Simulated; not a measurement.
Reactions of `CC(C)O[Si]OC(C)C`.

Isolated molecules relaxed with PBE0-D4/def2-TZVP; ΔE leaves out vibrations. CCSD(T)/CBS adds triple-zeta CCSD(T) − MP2 to the extrapolated MP2 energy (def2 sets, frozen cores). This one scheme is used for every species. DFT in def2-TZVPP. For Ge outer-core shells are correlated without core-valence functions, which leaves a few kJ/mol of doubt a bond. Scalar relativity is left out up to krypton. One conformer a species, not always the lowest.

```csv
reaction,B2PLYP (kcal/mol),HF/CBS(def2) (kcal/mol),CCSD(T)/CBS(def2) (kcal/mol)
`CC(C)O[Si]OC(C)C` + `C=C` → `CC(C)O[SiH]` + `C=COC(C)C`,47.0,47.8,47.6
`CC(C)O[Si]OC(C)C` + `BS` → `CC(C)O[SiH]` + `CC(C)OBS`,5.6,4.1,6.1
`CC(C)O[Si]OC(C)C` + `[OH][Ge][F]` → `CC(C)O[Si]F` + `CC(C)[O][Ge][OH]`,-3.2,-2.7,-3.7
`CC(C)O[Si]OC(C)C` + `NB(N)F` → `CC(C)O[Si]F` + `CC(C)OB(N)N`,-4.1,-4.6,-4.4
```

Largest T1 diagnostic: 0.015, for `[OH][Ge][F]`.

Wall-clock times of runs on species here: PBE0-D4/def2-TZVP vibrational analysis (6 runs), 8 s to 3.2 min each. They ran on 2 to 4 threads of AMD EPYC 7R13 or Arm Neoverse V1 (where recorded), plus one NVIDIA H100 GPU for one of the runs. Some shared hosts and GPUs; development build.
